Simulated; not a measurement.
A set of 12 reactions (redistribution), with CCSD(T)/CBS values in kJ/mol:

```json
{"reaction": "`B[SiH](F)[SiH2]N` + `CN1C[SiH2]1` → `BN1C[SiH2]1` + `C[SiH](F)[SiH2]N`", "ΔE": "-238.4"}
{"reaction": "`C[S][Ge][SH]` + `O[SiH2][GeH3]` → `C[S][GeH]` + `O[SiH2][GeH2][SH]`", "ΔE": "53.5"}
{"reaction": "`[NH2][Al]([NH2])[F]` + `[SiH3]SCS` → `[NH2][Al]([NH2])[SH]` + `FCS[SiH3]`", "ΔE": "114.7"}
{"reaction": "`[CH3][GeH]([CH3])[SiH3]` + `S[Si]Br` → `[CH3][GeH]([SiH3])[SH]` + `C[Si]Br`", "ΔE": "48.6"}
{"reaction": "`F[SiH2]NC[SiH3]` + `CB(F)[SiH3]` → `CB([SiH3])[SiH3]` + `FCN[SiH2]F`", "ΔE": "189.6"}
{"reaction": "`[CH3][AlH][O][SiH2]O` + `[SiH3]P[SiH3]` → `O[SiH2]P[SiH3]` + `[CH3][AlH][O][SiH3]`", "ΔE": "24.5"}
{"reaction": "`[OH][GeH2][NH][SiH](O)F` + `O[SiH](O)C[SiH](O)Cl` → `O[Si@H](Cl)C[Si@@H](O)F` + `[OH][GeH2][NH][SiH](O)O`", "ΔE": "15.0"}
{"reaction": "`[SH][Mg][Cl]` + `[OH][Ti]([F])([F])[SH]` → `[F][Mg][SH]` + `[OH][Ti]([F])([SH])[Cl]`", "ΔE": "31.3"}
{"reaction": "`O[Si]F` + `BC(=C)Cl` → `F[Si]Cl` + `BC(=C)O`", "ΔE": "22.9"}
{"reaction": "`B[SiH](F)CC` + `CB(O)F` → `CC[SiH](O)F` + `BB(C)F`", "ΔE": "31.9"}
{"reaction": "`[OH][GeH2][NH][SiH](O)F` + `[SiH3]N[SiH3]` → `O[SiH](F)N[SiH3]` + `[OH][GeH2][NH][SiH3]`", "ΔE": "8.7"}
{"reaction": "`C[Se][AlH][F]` + `CSB(F)F` → `C[Se]B(F)F` + `C[S][AlH][F]`", "ΔE": "15.3"}
```

Computed with an electronic-structure code on PBE0-D4/def2-TZVP structures; ΔE is electronic, products minus reactants. CBS: MP2 limit from def2 TZ/QZ plus the TZ coupled-cluster correction, frozen cores. This one scheme is used for every species. DFT in def2-TZVPP. B3LYP here is the variant with VWN-RPA as its local correlation; programs differ in this. For Br, Ge, Mg, Se, Ti outer-core shells are correlated without core-valence functions, which leaves a few kJ/mol of doubt a bond. Scalar relativity is left out up to krypton. Each species was taken in one conformer, which may not be the lowest.

Question: Give the mean, mean absolute and largest difference (level minus CCSD(T)/CBS, kJ/mol) for: PBE-D4, PBE0-D4, ωB97X-V, ωB97M-V, r2SCAN, PBE0, B3LYP, MP2/def2-TZVPP, SCS-MP2/def2-TZVPP, HF/def2-QZVPP, SCS-MP2/def2-QZVPP, HF/CBS(def2), MP2/CBS(def2), CCSD/CBS(def2). (Best estimate.)

Answer: the program gave:
```tsv
level	mean	mean absolute	largest
PBE-D4	-0.9	7.1	-16.5
PBE0-D4	-0.7	5.5	-13.5
ωB97X-V	-0.8	4.3	15.2
ωB97M-V	-0.6	3.3	11.9
r2SCAN	-0.7	4.8	-13.1
PBE0	-1.1	5.9	-16.3
B3LYP	-1.6	3.9	-13.1
MP2/def2-TZVPP	0.7	3.3	-9.2
SCS-MP2/def2-TZVPP	0.0	2.1	5.6
HF/def2-QZVPP	-2.5	7.3	24.7
SCS-MP2/def2-QZVPP	-0.1	2.8	5.6
HF/CBS(def2)	-2.5	7.3	24.3
MP2/CBS(def2)	0.8	4.9	11.0
CCSD/CBS(def2)	0.0	1.5	6.5
```

The largest T1 diagnostic in the set is 0.025, for `[OH][Ti]([F])([SH])[Cl]` (customary mark 0.02).

CCSD(T)/CBS is a level of theory with its own doubt, and the functionals carry their triple-zeta basis error, so these figures describe this set and don't rank the functionals.

Wall-clock times of runs on species here (3 to 14 atoms): PBE-D4/def2-TZVPP single point (47 runs), 0.5 to 15 s each on 2 to 4 threads, plus one NVIDIA H100 GPU for 6 of the runs; wB97X-V/def2-TZVPP single point (47 runs), 1.6 to 32 s each on 2 to 4 threads, plus one NVIDIA H100 GPU for 6 of the runs; wB97M-V/def2-TZVPP single point (47 runs), 2.2 to 36 s each on 2 to 4 threads, plus one NVIDIA H100 GPU for 6 of the runs; CCSD(T)/def2-QZVPP single point (8 runs), 2.8 to 22 s each on 2 to 4 threads, plus one NVIDIA H100 GPU for 7 of the runs; PBE0-D4/def2-TZVP relaxation (47 runs), 4.3 s to 2.5 min each on 2 to 4 threads, plus one NVIDIA H100 GPU for 10 of the runs; PBE0-D4/def2-TZVP vibrational analysis (30 runs), 8 s to 6.5 min each on 2 to 4 threads, plus one NVIDIA H100 GPU for 2 of the runs. They ran on various AMD EPYC, Arm Neoverse and Intel Xeon processors (where recorded). Some hosts and some GPUs were shared, and the program was a development build.
